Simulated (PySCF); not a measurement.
# Removal energies of Es⁸⁹⁺ from EOM-IP-GCCSD

Reference: closed-shell Es⁸⁹⁺, [Ne]; one electron is removed. Calculated with PySCF 2.14, two-component X2C-1e with screened spin-orbit coupling, an even-tempered Gaussian basis (16 s from 22 bohr⁻², ratio 2.6; 14 p from 29 bohr⁻², ratio 2.6; 6 d from 30 bohr⁻², ratio 2.8; 3 f from 610 bohr⁻², ratio 2.8); frozen 1s2; the 48 highest virtual spinors dropped; of the others 52 kept and the rest restored at second order. No Breit or QED terms. Binding energies in eV.

| level | Koopmans | second order | EOM-CCSD |
| --- | --- | --- | --- |
| 2s1/2 | 36207.8 | 36203.4 | 36203.5 |
| 2p1/2 | 35431.1 | 35426.9 | 35426.9 |
| 2p3/2 | 29723.9 | 29722.1 | 29722.2 |

For comparison, the ionisation energy of Es⁸⁹⁺ is 29700 ± 300 eV (theoretical estimate listed by NIST; NIST Atomic Spectra Database, ionization energies).
